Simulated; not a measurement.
Worked example: C4H11N + KOH → C4H10O + KNH2

Species: C4H11N `CCCCN`, singlet; KOH `[OH][K]`, singlet; C4H10O (1-butanol) `CCCCO`, singlet; KNH2 `[NH2][K]`, singlet. The partners trade NH2 for OH: C–NH2 and K–OH bonds give way to C–OH and K–NH2.

Shapes, held fixed at every level: PBE0-D4/def2-TZVP. Flexible molecules stand in one conformer, not always the lowest. Programs: an electronic-structure code. Electronic energies: no zero-point or thermal term.

At CCSD(T)/def2-TZVPP; 1 Eh = 2625.50 kJ/mol:

| species | energy (Eh) |
| --- | --- |
| C4H11N | -213.422660 |
| KOH | -675.087180 |
| C4H10O | -233.280457 |
| KNH2 | -655.194821 |

Question: Work out ΔE of the reaction at this level.

Answer: 
1. Products less reactants: (-233.280457) + (-655.194821) − [(-213.422660) + (-675.087180)] = 0.034562 Eh = +90.7 kJ/mol.

Other levels give +86.2 (HF/def2-TZVPP) to +97.8 kJ/mol (MP2/def2-TZVPP). No measured value is set beside it here. Correlated rows may include outer-core shells of K, which these sets cover unevenly.

Cost: 23 timed runs behind this (inputs of 3 to 16 atoms) took 1.5 s to 16 min of wall time each (median 5.5 s), on 2 to 4 threads of Arm Neoverse V1 or Intel Xeon 6975P-C (where recorded). Some hosts were shared, so the times are rough. The program was a development build.
